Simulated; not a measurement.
Reactions of C$_{2}$H$_{9}$NOSi, SMILES `NCOC[SiH3]`.

Isolated molecules relaxed with PBE0-D4/def2-TZVP; ΔE leaves out vibrations. CBS: MP2 limit from def2 TZ/QZ plus the TZ coupled-cluster correction, frozen cores. This one scheme is used for every species, atoms too. Functionals use def2-TZVPP. Open shells (•) are unrestricted, without spin–orbit coupling. Spin–orbit coupling would lower the free atoms: a little for C, O, Si. For Ge outer-core shells are correlated without core-valence functions, so the limit isn't a true one: a few kJ/mol of doubt a bond, and 10 to 20 or more in all where bonds break to atoms. Scalar relativity is left out up to krypton. One conformer a species, not always the lowest.

```tsv
reaction	PBE-D4 (kcal/mol)	CCSD/CBS(def2) (kcal/mol)	PBE0-D4 (kcal/mol)	CCSD(T)/CBS(def2) (kcal/mol)
`NCOC[SiH3]` → 2 C• + 9 H• + N• + O• + Si•	1195.8	1161.8	1175.4	1177.5
`NCOC[SiH3]` → `C[Si](C)(N)O`	-91.9	-99.2	-94.8	-98.8
`NCOC[SiH3]` + H₂O → `OCOC[SiH3]` + NH₃	0.1	1.4	0.6	1.3
`NCOC[SiH3]` + `[SH][AlH][SH]` → `[SiH3][S][AlH][SH]` + `COCN`	-19.9	-19.5	-20.4	-19.9
`NCOC[SiH3]` + `[CH3][Al]([OH])[OH]` → `[CH3][Al]([OH])[O][SiH3]` + `COCN`	-28.1	-32.4	-29.9	-31.6
`NCOC[SiH3]` + `N[CH2][GeH3]` → `N[CH2][GeH2][SiH3]` + `COCN`	-11.7	-9.6	-11.4	-9.8
`NCOC[SiH3]` + H–F → `FCOC[SiH3]` + NH₃	-1.1	0.8	-0.1	0.9
`NCOC[SiH3]` + H₂O → `NCOCO` + SiH₄	9.8	10.9	9.7	11.2
`NCOC[SiH3]` → `C[SiH2]NCO`	-34.4	-37.1	-35.7	-36.9
`NCOC[SiH3]` → `COCN` + `[SiH2]`	52.2	50.2	53.8	51.3
```

Largest T1 diagnostic: 0.014, for `[SiH2]`.

Wall times of runs on species here (2 to 14 atoms): PBE-D4/def2-TZVPP single point (18 runs), 0.2 to 4.1 s each on 2 to 4 threads, plus one NVIDIA H100 GPU for one of the runs; CCSD(T)/def2-TZVPP single point (18 runs), 0.25 s to 5.3 min each on 2 to 4 threads, plus one NVIDIA H100 GPU for 2 of the runs. They ran on various AMD EPYC, Arm Neoverse and Intel Xeon processors (where recorded). Some hosts and some GPUs were shared with other jobs. The program was a development build.
